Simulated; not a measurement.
Program: an electronic-structure code.

input.yaml

```yaml
accuracy: low
crystal:
  lattice:
    - [7.573114, 0.0, 0.0]
    - [3.786557, 6.558509, 0.0]
    - [0.0, 0.0, 19.776426]
  atoms:
    - { symbol: H, position: [0.1111111, 0.1111111, 0.0505653] }
    - { symbol: H, position: [0.4444444, 0.1111111, 0.0505653] }
    - { symbol: H, position: [0.7777778, 0.1111111, 0.0505653] }
    - { symbol: H, position: [0.1111111, 0.4444444, 0.0505653] }
    - { symbol: H, position: [0.4444444, 0.4444444, 0.0505653] }
    - { symbol: H, position: [0.7777778, 0.4444444, 0.0505653] }
    - { symbol: H, position: [0.1111111, 0.7777778, 0.0505653] }
    - { symbol: H, position: [0.4444444, 0.7777778, 0.0505653] }
    - { symbol: H, position: [0.7777778, 0.7777778, 0.0505653] }
    - { symbol: C, position: [0.1111111, 0.1111111, 0.106187] }
    - { symbol: C, position: [0.4444444, 0.1111111, 0.106187] }
    - { symbol: C, position: [0.7777778, 0.1111111, 0.106187] }
    - { symbol: C, position: [0.1111111, 0.4444444, 0.106187] }
    - { symbol: C, position: [0.4444444, 0.4444444, 0.106187] }
    - { symbol: C, position: [0.7777778, 0.4444444, 0.106187] }
    - { symbol: C, position: [0.1111111, 0.7777778, 0.106187] }
    - { symbol: C, position: [0.4444444, 0.7777778, 0.106187] }
    - { symbol: C, position: [0.7777778, 0.7777778, 0.106187] }
    - { symbol: C, position: [-0.1111111, 0.2222222, 0.1322426] }
    - { symbol: C, position: [0.2222222, 0.2222222, 0.1322426] }
    - { symbol: C, position: [0.5555556, 0.2222222, 0.1322426] }
    - { symbol: C, position: [-0.1111111, 0.5555556, 0.1322426] }
    - { symbol: C, position: [0.2222222, 0.5555556, 0.1322426] }
    - { symbol: C, position: [0.5555556, 0.5555556, 0.1322426] }
    - { symbol: C, position: [-0.1111111, 0.8888889, 0.1322426] }
    - { symbol: C, position: [0.2222222, 0.8888889, 0.1322426] }
    - { symbol: C, position: [0.5555556, 0.8888889, 0.1322426] }
    - { symbol: C, position: [-0.1111111, 0.2222222, 0.2104091] }
    - { symbol: C, position: [0.2222222, 0.2222222, 0.2104091] }
    - { symbol: C, position: [0.5555556, 0.2222222, 0.2104091] }
    - { symbol: C, position: [-0.1111111, 0.5555556, 0.2104091] }
    - { symbol: C, position: [0.2222222, 0.5555556, 0.2104091] }
    - { symbol: C, position: [0.5555556, 0.5555556, 0.2104091] }
    - { symbol: C, position: [-0.1111111, 0.8888889, 0.2104091] }
    - { symbol: C, position: [0.2222222, 0.8888889, 0.2104091] }
    - { symbol: C, position: [0.5555556, 0.8888889, 0.2104091] }
    - { symbol: C, position: [0.0, 0.0, 0.2364647] }
    - { symbol: C, position: [0.3333333, 0.0, 0.2364647] }
    - { symbol: C, position: [0.6666667, 0.0, 0.2364647] }
    - { symbol: C, position: [0.0, 0.3333333, 0.2364647] }
    - { symbol: C, position: [0.3333333, 0.3333333, 0.2364647] }
    - { symbol: C, position: [0.6666667, 0.3333333, 0.2364647] }
    - { symbol: C, position: [0.0, 0.6666667, 0.2364647] }
    - { symbol: C, position: [0.3333333, 0.6666667, 0.2364647] }
    - { symbol: C, position: [0.6666667, 0.6666667, 0.2364647] }
    - { symbol: H, position: [0.3333333, 0.0, 0.2920864] }
    - { symbol: H, position: [0.6666667, 0.0, 0.2920864] }
    - { symbol: H, position: [0.0, 0.3333333, 0.2920864] }
    - { symbol: H, position: [0.3333333, 0.3333333, 0.2920864] }
    - { symbol: H, position: [0.6666667, 0.3333333, 0.2920864] }
    - { symbol: H, position: [0.0, 0.6666667, 0.2920864] }
    - { symbol: H, position: [0.3333333, 0.6666667, 0.2920864] }
    - { symbol: H, position: [0.6666667, 0.6666667, 0.2920864] }
    - { symbol: H, position: [-0.0110928, 0.8238171, 0.3938636], spin: 1.0 }
    - { symbol: H, position: [0.1069864, 0.7770718, 0.3938636] }
magnetization:
  spin_polarized: true
basis:
  ecutwfc: 420.0
kpoints:
  mp_grid: { grid: [2, 2, 1] }
hamiltonian:
  xc: pbe
  dispersion: d3bj
  pseudopotentials: { kind: paw, paw: { folder: soft_1 } }
scf:
  occupations: { method: fermi_dirac, width: 0.02 }
  lower_state_search: "off"
  max_iter: 77
md:
  timestep: -0.5
  n_steps: 25
  ensemble: nve
  initial_velocities: zero
  seed: 159480
  initial_site_velocities:
    - { site: 53, velocity: [0.077022, 0.0, -0.091791] }
    - { site: 54, velocity: [0.077022, 0.0, -0.091791] }
  constraints:
    - { sites: [0, 1, 2, 3, 4, 5, 6, 7, 8, 9, 10, 11, 12, 13, 14, 15, 16, 17, 18, 19, 20, 21, 22, 23, 24, 25, 26] }
```

Command:

```bash
$ dft run input.yaml --threads 4 --pin off --max-ram 10240MiB --backend cpu --events-out ev --progress --plain --runs-dir out
```

Q: Does this input run?

A: The input was rejected before any iteration.

```
Error: invalid value for `md.timestep`: must be finite and > 0; got -0.5 fs
```

Timing: the PBE-D3(BJ) dynamics run behind this (55 atoms in its input) lasted 0.02 s of wall time on 4 threads of Arm Neoverse V2. The host was shared, and the program was a development build.
